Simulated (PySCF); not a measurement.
## Ionisation energy along the 14-electron series

Calculated with PySCF 2.14 and a two-component X2C-1e Hamiltonian (Gaussian nucleus, no Breit or QED terms), each ion in its own even-tempered basis scaled to its charge; GMP2 freezes 1s2 and drops the highest virtual spinors. Values in eV. NIST values: (m) measured, (s) semi-empirical, (t) theoretical.

| ion | configuration | GHF (spin-free) | GMP2 (spin-free) | GHF (screened spin-orbit) | GMP2 (screened spin-orbit) | NIST |
| --- | --- | --- | --- | --- | --- | --- |
| U⁷⁸⁺ | [Ne] 3s2 3p2 | 10677.6 | 10678.6 | 11428.4 | 11430.3 | 11410 ± 120 (t) |
| Pu⁸⁰⁺ | [Ne] 3s2 3p2 | 11238.2 | 11239.3 | 12080.9 | 12082.8 | 12060 ± 150 (t) |

Q: Fill in the row of Np⁷⁹⁺.

A: configuration: [Ne] 3s2 3p2; GHF (spin-free): 10955.8; GMP2 (spin-free): 10956.8; GHF (screened spin-orbit): 11751.4; GMP2 (screened spin-orbit): 11753.2; NIST: 11730 ± 140 (t).
